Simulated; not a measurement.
Lr78+, configuration [Ar] 3d7. All-electron calculation, non-relativistic Kohn-Sham, LB94 model potential, spin-polarised, spherical densities, point nucleus; open shells are filled with parallel spins first (spin-orbit coupling, left out, can overturn this in heavy ions); relativity is left out, which matters for an element this heavy. Program: a radial shooting solver on a logarithmic mesh with Libxc functionals.

Radial electron density D(r) = 4 pi r^2 rho(r):

r (bohr),D(r) (e/bohr),spin D(r)
0.0006069,3.217,-0.0000170
0.0006788,3.966,-0.0000210
0.0007532,4.808,-0.0000254
0.0008425,5.906,-0.0000312
0.0009424,7.238,-0.0000382
0.001046,8.724,-0.0000460
0.00117,10.64,-0.0000561
0.001298,12.76,-0.0000672
0.001452,15.46,-0.0000813
0.001624,18.67,-0.0000979
0.001802,22.17,-0.000116
0.002015,26.54,-0.000138
0.002236,31.23,-0.000161
0.002501,37.00,-0.000189
0.002797,43.56,-0.000219
0.003104,50.36,-0.000248
0.003472,58.43,-0.000277
0.003852,66.55,-0.000297
0.004309,75.86,-0.000303
0.004819,85.54,-0.000277
0.005348,94.61,-0.000196
0.005981,104.2,0.00000179
0.006637,112.4,0.000368
0.007423,120.3,0.00111
0.008303,126.6,0.00251
0.009213,130.8,0.00482
0.01031,133.1,0.00923
0.01143,133.4,0.0164
0.01279,131.8,0.0297
0.01431,128.8,0.0529
0.01587,125.8,0.0892
0.01775,123.4,0.154
0.01986,123.2,0.263
0.02204,126.0,0.426
0.02465,132.7,0.702
0.02735,142.2,1.10
0.03059,154.7,1.74
0.03421,167.3,2.70
0.03796,176.5,3.96
0.04246,181.2,5.82
0.04712,179.2,8.08
0.0527,170.3,11.1
0.05895,156.5,14.7
0.06541,142.8,18.3
0.07316,131.6,22.2
0.08118,126.9,25.3
0.0908,128.5,27.5
0.1016,133.5,28.0
0.1127,136.2,26.8
0.126,131.8,23.6
0.1399,118.5,19.4
0.1564,95.49,14.3
0.175,68.17,9.44
0.1942,44.19,5.76
0.2172,24.00,2.97
0.241,11.77,1.40
0.2695,4.590,0.530
0.3015,1.468,0.166
0.3345,0.4180,0.0469
0.3741,0.08547,0.00960
0.4151,0.01538,0.00174
0.4643,0.001817,0.000210

D(r) has 3 maxima, at r = 0.0110, 0.0435, 0.113 bohr, and minima at 0.0189, 0.0831 bohr, inside which lie 1.93, 11.69 electrons.

Run time: the calculation behind this took 0.11 s on one thread (processor not recorded).
